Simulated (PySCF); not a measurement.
Isomers of C6H14OSi, from PySCF 2.14.0, PBE0-D3(BJ)/def2-SVP geometry optimisation, gas phase. One conformer each, no zero-point energy, no frequencies.

Problem. Which is lowest in electronic energy at this level?
A. `[CH3:1][C:2](=[O:3])[SiH2:4][C:5]([CH3:6])([CH3:7])[CH3:8]` with C1–C2–Si4–C5 176°: A = 2879, B = 1028, C = 924.6 MHz, dipole 1.72 D
B. `[CH3:1][O:2][C@@H:3]1[CH2:4][CH2:5][C@@H:6]([CH3:7])[SiH2:8]1` with C1–O2–C3–C4 -70°, O2–C3–C4–C5 -159°, C3–C4–C5–C6 52°, C4–C5–C6–C7 -167°, C5–C6–Si8–C3 15°: A = 3705, B = 1002, C = 838.3 MHz, dipole 1.56 D
C. `[CH2:1]=[C:2]([O:3][SiH3:4])[C:5]([CH3:6])([CH3:7])[CH3:8]` with C1–C2–O3–Si4 -1°: A = 2959, B = 1025, C = 923.1 MHz, dipole 0.16 D

Solution. C. That is `C(C(=C)O[SiH3])(C)(C)C`, 8.5 kcal/mol below the next.

| SMILES | mapped SMILES | E (Eh) | relative (kcal/mol) | relative (kJ/mol) | dipole (D) |
| --- | --- | --- | --- | --- | --- |
| C=C(O[SiH3])C(C)(C)C | [CH2:1]=[C:2]([O:3][SiH3:4])[C:5]([CH3:6])([CH3:7])[CH3:8] | -600.99911 | 0.0 | 0.0 | 0.16 |
| CC(=O)[SiH2]C(C)(C)C | [CH3:1][C:2](=[O:3])[SiH2:4][C:5]([CH3:6])([CH3:7])[CH3:8] | -600.98549 | 8.5 | 35.7 | 1.72 |
| CO[C@@H]1CC[C@@H](C)[SiH2]1 | [CH3:1][O:2][C@@H:3]1[CH2:4][CH2:5][C@@H:6]([CH3:7])[SiH2:8]1 | -600.97483 | 15.2 | 63.7 | 1.56 |

As drawn, the lowest has an Si–O bond, a C=C bond outside aromatic rings and a quaternary carbon, which the highest lacks; the highest has an Si–C bond, which the lowest lacks.

Run times: 3 timed runs behind this (PBE0-D3(BJ)/def2-SVP geometry optimisation; inputs of 22 atoms) needed 88 s to 12 min of wall time each, on one thread of Arm Neoverse N1 (where recorded). Some hosts were shared with other jobs, which can slow a run.
